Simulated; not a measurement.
Valence configurations of Pa II (all share [Rn]). All-electron calculation, Dirac Kohn-Sham, PBE, spin-unpolarised, spherical densities, point nucleus; open shells are shared between the two j in proportion to 2j + 1. Program: a radial shooting solver on a logarithmic mesh with Libxc functionals. Energies are relative to 5f2 7s2; eigenvalues in eV.

| valence | E (eV) | e(5f5/2) | e(5f7/2) | e(6d3/2) | e(6d5/2) | e(7p1/2) |
|---|---|---|---|---|---|---|
| 5f2 7s2 | 0.000 | -9.782 | -9.062 | - | - | - |
| 5f2.5 7s1.5 | 0.537 | -7.775 | -7.102 | - | - | - |
| 5f3 7s1 | 1.711 | -6.040 | -5.414 | - | - | - |
| 5f1 6d1 7s2 | 1.742 | -12.911 | -12.112 | -10.079 | -9.398 | - |
| 5f2 6d2 | 2.618 | -7.401 | -6.705 | -7.368 | -6.853 | - |
| 5f2 7s1 7p1 | 3.992 | -11.009 | -10.282 | - | - | -7.088 |
| 5f2 6d1 7p1 | 4.999 | -9.755 | -9.041 | -9.096 | -8.514 | -6.643 |
| 5f1 7s2 7p1 | 5.762 | -15.608 | -14.791 | - | - | -7.881 |
| 5f2 7p2 | 8.055 | -12.182 | -11.448 | - | - | -7.672 |
| 6d1 7s2 7p1 | 10.542 | - | - | -13.154 | -12.301 | -8.177 |

NIST lists [Rn] 5f2 7s2 as the ground configuration; this level of theory agrees among the configurations tried. The energies are those of spherical spin-averaged densities, not of single terms.

Cost: 10 timed runs behind this took 0.2 to 0.25 s of wall time each (median 0.22 s), on one thread (processor not recorded).
